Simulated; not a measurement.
The numbers below are computed, except where a source is named.
Species: Ds. Configuration: [Hg] 5f14 6p5.75 6d9 7s1.25 (fractional occupations, a model configuration). Level of theory: scalar-relativistic Kohn-Sham, LDA (Slater exchange, Perdew-Wang correlation), spin-polarised, spherical densities, finite nucleus; open shells are filled with parallel spins first (spin-orbit coupling, left out, can overturn this in heavy ions); Fermi nuclear charge, rms radius 6.05 fm (estimated from 0.836 A^(1/3) + 0.57 fm) (a radial shooting solver on a logarithmic mesh with Libxc functionals).

Normalised radial functions P(r) = r R(r), r in bohr:

r	5f down	7p down
0.002439	0.0000	0.0041
0.003413	0.0000	0.0067
0.004776	0.0000	0.0107
0.00663	0.0001	0.0164
0.009277	0.0004	0.0245
0.01298	0.0013	0.0341
0.01817	0.0041	0.0424
0.02542	0.0124	0.0432
0.03557	0.0355	0.0276
0.04938	0.0908	-0.0076
0.0691	0.2109	-0.0491
0.09669	0.4157	-0.0543
0.1353	0.6508	0.0073
0.1893	0.7135	0.0780
0.2628	0.3557	0.0402
0.3678	-0.4284	-0.0862
0.5147	-1.1382	-0.0888
0.7202	-1.2459	0.0857
1.008	-0.8363	0.1842
1.399	-0.3773	0.0469
1.958	-0.1090	-0.2165
2.74	-0.0192	-0.4199
3.834	-0.0018	-0.4790
5.364	-0.0001	-0.3986
7.447	0.0000	-0.2511
10.42	0.0000	-0.1165
14.58	0.0000	-0.0391

5f down: eigenvalue -56.684 eV, 1 radial node at r = 0.310 bohr, <r> = 0.751 bohr, 90 % of the charge inside 1.14 bohr. 7p down (empty): eigenvalue -0.827 eV, 5 radial nodes at r = 0.0465, 0.131, 0.294, 0.622, 1.49 bohr, <r> = 4.94 bohr, 90 % of the charge inside 7.84 bohr.

Timing: the calculation behind this took 0.42 s on one thread (processor not recorded).
